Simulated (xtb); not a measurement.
All values below come from GFN2-xTB (xtb 6.7.1).

```
xtb start.xyz --ohess tight --gfn 2 --chrg 0 --uhf 0 --iterations 400

# start.xyz
11

N     -2.444229     0.261061     0.816861
C     -1.553823    -0.467861     0.307153
Si    -0.135864     0.019762    -0.870451
Si     1.859428     0.020950     0.296627
H     -2.410228     1.241055     0.532470
H     -1.603731    -1.512420     0.619003
H     -0.196480    -0.949289    -1.971696
H     -0.509991     1.327873    -1.430016
H      2.988858     0.334994    -0.581692
H      1.868990     1.008053     1.379491
H      2.137070    -1.284178     0.902252
```

Output:

```
[...]
         :::::::::::::::::::::::::::::::::::::::::::::::::::::
         ::                     SUMMARY                     ::
         :::::::::::::::::::::::::::::::::::::::::::::::::::::
         :: total energy             -12.022942657978 Eh    ::
         :: gradient norm              0.000359357095 Eh/a0 ::
         :: HOMO-LUMO gap              2.608738613702 eV    ::
         ::.................................................::
         :: SCC energy               -12.165935033671 Eh    ::
         :: -> isotropic ES            0.026488454093 Eh    ::
         :: -> anisotropic ES          0.002150870684 Eh    ::
         :: -> anisotropic XC          0.014825381162 Eh    ::
         :: -> dispersion             -0.006859057623 Eh    ::
         :: repulsion energy           0.142992375693 Eh    ::
         :: add. restraining           0.000000000000 Eh    ::
         :: total charge               0.000000000000 e     ::
         :::::::::::::::::::::::::::::::::::::::::::::::::::::

           -------------------------------------------------
          |                Numerical Hessian                |
           -------------------------------------------------
step length          :   0.00500
SCC accuracy         :   0.30000
Hessian scale factor :   1.00000
frozen atoms in %    :   0.00000    0
RMS gradient         :   0.00036
estimated CPU  time      0.01 min
estimated wall time      0.01 min

writing file <hessian>.

 projected vibrational frequencies (cm⁻¹)
eigval :       -0.00    -0.00     0.00     0.00     0.00     0.00
eigval :       24.78    51.64   125.30   289.90   376.94   430.76
eigval :      456.48   480.52   545.64   605.60   681.14   696.61
eigval :      778.12   810.17   812.44   813.03  1100.38  1167.55
eigval :     1364.14  1694.85  2185.89  2209.11  2238.91  2240.88
eigval :     2242.88  2935.21  3282.28
           -------------------------------------------------
          |                Property Printout                |
           -------------------------------------------------

    * Orbital Energies and Occupations

         #    Occupation            Energy/Eh            Energy/eV
      -------------------------------------------------------------
         1        2.0000           -0.7679686             -20.8975
         2        2.0000           -0.6635525             -18.0562
         3        2.0000           -0.6217052             -16.9175
         4        2.0000           -0.5546039             -15.0915
         5        2.0000           -0.4769853             -12.9794
         6        2.0000           -0.4657535             -12.6738
         7        2.0000           -0.4616488             -12.5621
         8        2.0000           -0.4392526             -11.9527
         9        2.0000           -0.4360347             -11.8651
        10        2.0000           -0.4330078             -11.7827
        11        2.0000           -0.3859157             -10.5013
        12        2.0000           -0.3539110              -9.6304 (HOMO)
        13                         -0.2580416              -7.0217 (LUMO)
        14                         -0.2139967              -5.8231
        15                         -0.2107408              -5.7345
        16                         -0.1853459              -5.0435
        17                         -0.1690831              -4.6010
        18                         -0.1605619              -4.3691
        19                         -0.1360765              -3.7028
        20                         -0.0949071              -2.5826
        21                         -0.0857858              -2.3343
        22                         -0.0371893              -1.0120
        23                         -0.0006308              -0.0172
       ...                                ...                  ...
        33                          0.7723517              21.0168
      -------------------------------------------------------------
                  HL-Gap            0.0958694 Eh            2.6087 eV
             Fermi-level           -0.3059763 Eh           -8.3260 eV

     #   Z          covCN         q      C6AA      α(0)
     1   7 N        1.776    -0.299    28.567     7.915
     2   6 C        2.709    -0.026    28.617     8.756
     3  14 Si       3.656     0.352   101.201    19.284
     4  14 Si       3.696     0.366   100.558    19.206
     5   1 H        0.860     0.131     1.540     1.944
     6   1 H        0.924     0.027     2.637     2.539
     7   1 H        0.917    -0.104     5.692     3.731
     8   1 H        0.916    -0.106     5.785     3.762
     9   1 H        0.918    -0.119     6.292     3.923
    10   1 H        0.918    -0.110     5.910     3.802
    11   1 H        0.918    -0.112     5.996     3.830

 Mol. C6AA /au·bohr⁶  :       2072.761144
 Mol. C8AA /au·bohr⁸  :      75261.874561
 Mol. α(0) /au        :         78.693755

Wiberg/Mayer (AO) data.
largest (>0.10) Wiberg bond orders for each atom

 ---------------------------------------------------------------------------
     #   Z sym  total        # sym  WBO       # sym  WBO       # sym  WBO
 ---------------------------------------------------------------------------
     1   7 N    3.048 --     2 C    1.994     5 H    0.957
     2   6 C    3.916 --     1 N    1.994     6 H    0.965     3 Si   0.868
     3  14 Si   3.653 --     8 H    0.893     7 H    0.891     2 C    0.868
                             4 Si   0.845
     4  14 Si   3.666 --     9 H    0.901    11 H    0.900    10 H    0.899
                             3 Si   0.845
     5   1 H    0.983 --     1 N    0.957
     6   1 H    0.999 --     2 C    0.965
     7   1 H    0.989 --     3 Si   0.891
     8   1 H    0.989 --     3 Si   0.893
     9   1 H    0.984 --     4 Si   0.901
    10   1 H    0.988 --     4 Si   0.899
    11   1 H    0.988 --     4 Si   0.900
 ---------------------------------------------------------------------------

Topologies differ in total number of bonds
Writing topology from bond orders to xtbtopo.mol

molecular dipole:
                 x           y           z       tot (Debye)
 q only:        0.605       0.040      -0.360
   full:        0.807       0.080      -0.478       2.392
molecular quadrupole (traceless):
                xx          xy          yy          xz          yz          zz
 q only:       -4.127      -0.577       3.302       1.343       0.031       0.826
  q+dip:       -7.117      -1.217       6.517       2.703      -0.102       0.600
Molecule has no symmetry elements
It seems to be the C1 point group
   full:       -6.723      -0.970       5.922       2.749      -0.006       0.801

           -------------------------------------------------
          |                Geometry Summary                 |
           -------------------------------------------------

      molecular mass/u    :       89.2440218
   center of mass at/Å    :       -0.0246342      -0.0073049      -0.0172563
  moments of inertia/u·Å² :        0.5596399E+02   0.2499714E+03   0.2800742E+03
rotational constants/cm⁻¹ :        0.3012229E+00   0.6743825E-01   0.6018989E-01

 * 8 selected distances

     #   Z          #   Z                                           value/Å
     1   7 N        2   6 C                                       1.2585518
     3  14 Si       4  14 Si                                      2.3115500 (max)
     2   6 C        6   1 H                                       1.0912584 (min)
     3  14 Si       7   1 H                                       1.4681536
     3  14 Si       8   1 H                                       1.4711352
     4  14 Si       9   1 H                                       1.4648141
     4  14 Si      10   1 H                                       1.4652845
     4  14 Si      11   1 H                                       1.4653417

 * 4 distinct bonds (by element types)

   Z      Z             #   av. dist./Å        max./Å        min./Å
   1 H    6 C           1     1.0912584     1.0912584     1.0912584
   6 C    7 N           1     1.2585518     1.2585518     1.2585518
   1 H   14 Si          5     1.4669458     1.4711352     1.4648141
  14 Si  14 Si          1     2.3115500     2.3115500     2.3115500

           -------------------------------------------------
          |               Frequency Printout                |
           -------------------------------------------------
 projected vibrational frequencies (cm⁻¹)
eigval :       -0.00    -0.00     0.00     0.00     0.00     0.00
eigval :       24.78    51.64   125.30   289.90   376.94   430.76
eigval :      456.48   480.52   545.64   605.60   681.14   696.61
eigval :      778.12   810.17   812.44   813.03  1100.38  1167.55
eigval :     1364.14  1694.85  2185.89  2209.11  2238.91  2240.88
eigval :     2242.88  2935.21  3282.28
 reduced masses (amu)
   1: 16.54   2: 22.73   3: 16.67   4: 18.19   5: 22.44   6: 19.88   7:  2.30   8: 14.15
   9: 13.23  10:  8.75  11:  4.70  12:  4.06  13: 19.94  14: 10.43  15:  4.43  16:  7.12
  17:  6.02  18: 13.20  19:  3.22  20:  2.35  21:  2.17  22:  1.94  23:  1.88  24:  2.27
  25:  3.54  26: 12.66  27:  1.92  28:  1.78  29:  2.04  30:  2.09  31:  1.45  32:  1.78
  33:  1.85
 IR intensities (km·mol⁻¹)
   1:  0.95   2:  0.01   3:  0.37   4:  0.85   5:  0.18   6:  0.10   7:  0.17   8:  0.45
   9:  7.44  10: 16.97  11: 44.31  12: 34.35  13:  0.52  14:  2.69  15: 39.37  16: 44.56
  17:387.31  18:129.81  19:491.00  20: 10.26  21:206.45  22:159.68  23: 35.53  24: 96.35
  25: 90.84  26:132.72  27:222.94  28:119.96  29:477.11  30:513.19  31:125.67  32: 61.95
  33: 24.89
 Raman intensities (Ä⁴*amu⁻¹)
   1:  0.00   2:  0.00   3:  0.00   4:  0.00   5:  0.00   6:  0.00   7:  0.00   8:  0.00
   9:  0.00  10:  0.00  11:  0.00  12:  0.00  13:  0.00  14:  0.00  15:  0.00  16:  0.00
  17:  0.00  18:  0.00  19:  0.00  20:  0.00  21:  0.00  22:  0.00  23:  0.00  24:  0.00
  25:  0.00  26:  0.00  27:  0.00  28:  0.00  29:  0.00  30:  0.00  31:  0.00  32:  0.00
  33:  0.00
 output can be read by thermo (or use thermo option).
 writing <g98.out> molden fake output.
 recommended (thermochemical) frequency scaling factor: 1.0
           -------------------------------------------------
          |             Thermodynamic Functions             |
           -------------------------------------------------

c1  symmetry found (for desy threshold:  0.10E+00) used in thermo

          ...................................................
          :                      SETUP                      :
          :.................................................:
          :  # frequencies                          27      :
          :  # imaginary freq.                       0      :
          :  linear?                             false      :
          :  only rotor calc.                    false      :
          :  symmetry                               c1      :
          :  rotational number                       1      :
          :  scaling factor                  1.0000000      :
          :  rotor cutoff                   50.0000000 cm⁻¹ :
          :  imag. cutoff                  -20.0000000 cm⁻¹ :
          :.................................................:

    mode    ω/cm⁻¹     T·S(HO)/kcal·mol⁻¹    T·S(FR)/kcal·mol⁻¹   T·S(vib)
   ------------------------------------------------------------------------
       1     24.78    -1.85125 (  5.69%)    -1.26354 ( 94.31%)    -1.29695
       2     51.64    -1.41730 ( 53.22%)    -1.04651 ( 46.78%)    -1.24384
       3    125.30    -0.89949 ( 97.53%)    -0.78419 (  2.47%)    -0.89664
       4    289.90    -0.43964 ( 99.91%)    -0.53582 (  0.09%)    -0.43973
   ------------------------------------------------------------------------

   temp. (K)  partition function   enthalpy   heat capacity  entropy
                                   cal/mol     cal/K/mol   cal/K/mol   J/K/mol
 298.15  VIB   270.                 3075.349     18.867     18.988
         ROT  0.151E+06              888.752      2.981     26.682
         INT  0.408E+08             3964.102     21.848     45.670
         TR   0.816E+27             1481.254      4.968     39.361
         TOT                        5445.3556    26.8162    85.0308   355.7687

       T/K    H(0)-H(T)+PV         H(T)/Eh          T*S/Eh         G(T)/Eh
   ------------------------------------------------------------------------
    298.15    0.867773E-02    0.784834E-01    0.404009E-01    0.380826E-01
   ------------------------------------------------------------------------

         :::::::::::::::::::::::::::::::::::::::::::::::::::::
         ::                  THERMODYNAMIC                  ::
         :::::::::::::::::::::::::::::::::::::::::::::::::::::
         :: total free energy         -11.984860084097 Eh   ::
         ::.................................................::
         :: total energy              -12.022942657978 Eh   ::
         :: zero point energy           0.069805707820 Eh   ::
         :: G(RRHO) w/o ZPVE           -0.031723133939 Eh   ::
         :: G(RRHO) contrib.            0.038082573881 Eh   ::
         :::::::::::::::::::::::::::::::::::::::::::::::::::::

optimized geometry written to: xtbopt.xyz

           -------------------------------------------------
          | TOTAL ENERGY              -12.022942657978 Eh   |
          | TOTAL ENTHALPY            -11.944459223627 Eh   |
          | TOTAL FREE ENERGY         -11.984860084097 Eh   |
          | GRADIENT NORM               0.000359348974 Eh/α |
          | HOMO-LUMO GAP               2.608738366190 eV   |
           -------------------------------------------------

------------------------------------------------------------------------
```

Cost: very roughly 0.6 core-seconds.
